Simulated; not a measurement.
Spin polarisation of the 7p3 shell in Mc. Start: [Rn] 5f14 6d10 7s2 7p(up 1.5, down 1.5); electrons of 7p are moved from spin down to spin up, other shells keep equal spins. Calculated with a radial shooting solver on a logarithmic mesh with Libxc functionals: non-relativistic Kohn-Sham, PBE, spin-polarised, spherical densities, point nucleus.

moment (Bohr magnetons) = 0: E - E(0) (eV) 0.000; e(7p up) (eV) -4.536; e(7p down) (eV) -4.536; 7s down minus up (eV) 0.000
moment (Bohr magnetons) = 0.75: E - E(0) (eV) -0.074; e(7p up) (eV) -4.719; e(7p down) (eV) -4.323; 7s down minus up (eV) 0.375
moment (Bohr magnetons) = 1.5: E - E(0) (eV) -0.297; e(7p up) (eV) -4.872; e(7p down) (eV) -4.078; 7s down minus up (eV) 0.753
moment (Bohr magnetons) = 2.25: E - E(0) (eV) -0.669; e(7p up) (eV) -4.995; e(7p down) (eV) -3.802; 7s down minus up (eV) 1.133
moment (Bohr magnetons) = 3: E - E(0) (eV) -1.192; e(7p up) (eV) -5.090; e(7p down) (eV) -3.493; 7s down minus up (eV) 1.510

At moment 3 the spin-polarisation energy is -1.192 eV and the 7p exchange splitting 1.597 eV, that is 0.532 eV per Bohr magneton; E = -I m^2/4 would give I = 0.530 eV.

Run times: 5 timed runs behind this took 0.3 to 0.31 s of wall time each (median 0.31 s), on one thread (processor not recorded).
